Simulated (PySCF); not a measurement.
C$_{2}$Cl$_{2}$O$_{2}$Pt, triplet, geometry from GFN2-xTB (such geometries of metal compounds can be far from the true shape) (the multiplicity is a formal guess) (core potentials on Pt), with bond 3-1 at 1.6 times its length; PySCF with DF-BLYP/def2-SVP.

The PySCF input:
```python
from pyscf import gto, scf, dft

mol = gto.M(
    atom='''
Pt    0.15916785   -0.04136795    0.24333442
Cl    1.04635049   -0.39351998   -1.99947113
Cl   -3.56305837    1.12055917    0.31142368
O     1.12314402    2.85577574    0.23180675
C     0.83665495    1.76480619    0.34373664
O    -0.69121357   -2.96803509    0.42852475
C    -0.30593730   -1.90274047    0.46761986
''',
    basis='def2-svp',
    ecp={'Pt': 'def2-svp'},
    spin=2,
    verbose=4,
)

mf = dft.UKS(mol)
mf.xc = 'blyp'
mf.diis_space = 4
mf = mf.density_fit(auxbasis='def2-universal-jkfit')
mf.kernel()
```

Output, abridged:

```
PySCF version 2.14.0

[INPUT] verbose = 4
[INPUT] num. atoms = 7
[INPUT] num. electrons = 80
[INPUT] charge = 0
[INPUT] spin (= nelec alpha-beta = 2S) = 2
[INPUT] symmetry False subgroup None
[INPUT] Mole.unit = angstrom
[INPUT] Symbol           X                Y                Z      unit          X                Y                Z       unit  Magmom
[...]
nuclear repulsion = 434.434274909348
number of shells = 52
number of NR pGTOs = 225
number of NR cGTOs = 124
basis = def2-svp
ecp = {'Pt': 'def2-svp'}

******** <class 'pyscf.df.df_jk.DFUKS'> ********
method = DFUKS
initial guess = minao
damping factor = 0
level_shift factor = 0
DIIS = <class 'pyscf.scf.diis.CDIIS'>
diis_start_cycle = 1
diis_space = 4
diis_damp = 0
SCF conv_tol = 1e-09
SCF conv_tol_grad = None
SCF max_cycles = 50
direct_scf = False
number electrons alpha = 41  beta = 39
XC library pyscf.dft.libxc version 7.1.2
    S. Lehtola, C. Steigemann, M. J. T. Oliveira, and M. A. L. Marques,  SoftwareX 7, 1–5 (2018)
XC functionals = blyp
    A. D. Becke,  Phys. Rev. A 38, 3098 (1988)
    C. Lee, W. Yang, and R. G. Parr,  Phys. Rev. B 37, 785 (1988)
    B. Miehlich, A. Savin, H. Stoll, and H. Preuss,  Chem. Phys. Lett. 157, 200 (1989)
radial grids:
    Treutler-Ahlrichs [JCP 102, 346 (1995); DOI:10.1063/1.469408] (M4) radial grids

becke partition: Becke, JCP 88, 2547 (1988); DOI:10.1063/1.454033
pruning grids: <function nwchem_prune>
grids dens level: 3
symmetrized grids: False
atomic radii adjust function: <function treutler_atomic_radii_adjust>
small_rho_cutoff = 0
Set gradient conv threshold to 3.16228e-05
tot grids = 118472
init E= -1254.91926033323

cycle= 1 E= -1264.5366272059  delta_E= -9.62  |g|= 1.29  |ddm|= 6.31

cycle= 2 E= -1248.12759078948  delta_E= 16.4  |g|= 4.15  |ddm|= 11.5

cycle= 3 E= -1265.3219737504  delta_E= -17.2  |g|= 0.895  |ddm|=   11
cycle= 4 E= -1265.05882167679  delta_E= 0.263  |g|= 0.921  |ddm|= 2.26

cycle= 5 E= -1265.61774964607  delta_E= -0.559  |g|= 0.501  |ddm|= 1.92

cycle= 6 E= -1265.79586063219  delta_E= -0.178  |g|= 0.397  |ddm|= 1.35
cycle= 7 E= -1265.84217333292  delta_E= -0.0463  |g|= 0.289  |ddm|= 0.436

cycle= 8 E= -1265.87744989974  delta_E= -0.0353  |g|= 0.121  |ddm|= 0.319

cycle= 9 E= -1265.73972395661  delta_E= 0.138  |g|= 0.328  |ddm|= 1.14

cycle= 10 E= -1265.80817350639  delta_E= -0.0684  |g|= 0.273  |ddm|= 0.323

cycle= 11 E= -1265.81045043626  delta_E= -0.00228  |g|= 0.265  |ddm|= 0.0288

[...]

cycle= 19 E= -1265.89489156611  delta_E= -0.0467  |g|= 0.0626  |ddm|= 0.538
cycle= 20 E= -1265.86554405873  delta_E= 0.0293  |g|= 0.164  |ddm|= 0.831

cycle= 21 E= -1265.89351088273  delta_E= -0.028  |g|=  0.1  |ddm|= 0.689

cycle= 22 E= -1265.84243342117  delta_E= 0.0511  |g|= 0.22  |ddm|= 0.698

cycle= 23 E= -1265.87479336093  delta_E= -0.0324  |g|= 0.149  |ddm|= 0.235

cycle= 24 E= -1265.77660573407  delta_E= 0.0982  |g|= 0.301  |ddm|= 0.53

cycle= 25 E= -1265.86846524796  delta_E= -0.0919  |g|= 0.162  |ddm|= 1.14

cycle= 26 E= -1265.88161784583  delta_E= -0.0132  |g|= 0.122  |ddm|= 0.273

cycle= 27 E= -1265.81512431682  delta_E= 0.0665  |g|= 0.259  |ddm|= 1.06

cycle= 28 E= -1265.79092430999  delta_E= 0.0242  |g|= 0.293  |ddm|= 0.0984

cycle= 29 E= -1265.83150999956  delta_E= -0.0406  |g|= 0.253  |ddm|= 0.227

cycle= 30 E= -1265.88919463312  delta_E= -0.0577  |g|= 0.135  |ddm|= 0.601

cycle= 31 E= -1265.7738068855  delta_E= 0.115  |g|= 0.356  |ddm|= 0.95

cycle= 32 E= -1265.81745632803  delta_E= -0.0436  |g|= 0.26  |ddm|= 1.25

cycle= 33 E= -1265.87466223168  delta_E= -0.0572  |g|= 0.139  |ddm|= 1.11

cycle= 34 E= -1265.86214921076  delta_E= 0.0125  |g|= 0.181  |ddm|= 0.99

cycle= 35 E= -1265.72639555579  delta_E= 0.136  |g|= 0.348  |ddm|= 0.584

cycle= 36 E= -1265.81899350116  delta_E= -0.0926  |g|= 0.26  |ddm|= 0.408

cycle= 37 E= -1265.88284715933  delta_E= -0.0639  |g|= 0.125  |ddm|= 1.03

cycle= 38 E= -1265.77784316153  delta_E= 0.105  |g|= 0.311  |ddm|= 1.11
cycle= 39 E= -1265.87774641763  delta_E= -0.0999  |g|= 0.16  |ddm|= 1.11

cycle= 40 E= -1265.78038934172  delta_E= 0.0974  |g|=  0.3  |ddm|= 1.06

cycle= 41 E= -1265.79949891731  delta_E= -0.0191  |g|= 0.283  |ddm|= 0.0898

cycle= 42 E= -1265.87495777279  delta_E= -0.0755  |g|= 0.184  |ddm|= 1.06

cycle= 43 E= -1265.78641445972  delta_E= 0.0885  |g|= 0.299  |ddm|= 1.07
cycle= 44 E= -1265.33558464705  delta_E= 0.451  |g|= 0.715  |ddm|= 1.72

cycle= 45 E= -1265.7336983739  delta_E= -0.398  |g|= 0.351  |ddm|= 1.74

cycle= 46 E= -1265.74707704879  delta_E= -0.0134  |g|= 0.325  |ddm|= 0.167
cycle= 47 E= -1265.8496637581  delta_E= -0.103  |g|= 0.246  |ddm|= 1.18
cycle= 48 E= -1265.87469099439  delta_E= -0.025  |g|= 0.124  |ddm|= 0.325

cycle= 49 E= -1265.89232407795  delta_E= -0.0176  |g|= 0.0893  |ddm|= 0.722

cycle= 50 E= -1265.81300355017  delta_E= 0.0793  |g|= 0.307  |ddm|= 0.723
SCF not converged.
SCF energy = -1265.81300355017 after 50 cycles  <S^2> = 2.0027877  2S+1 = 3.0018579
```

The run did not converge; its last values are not results.
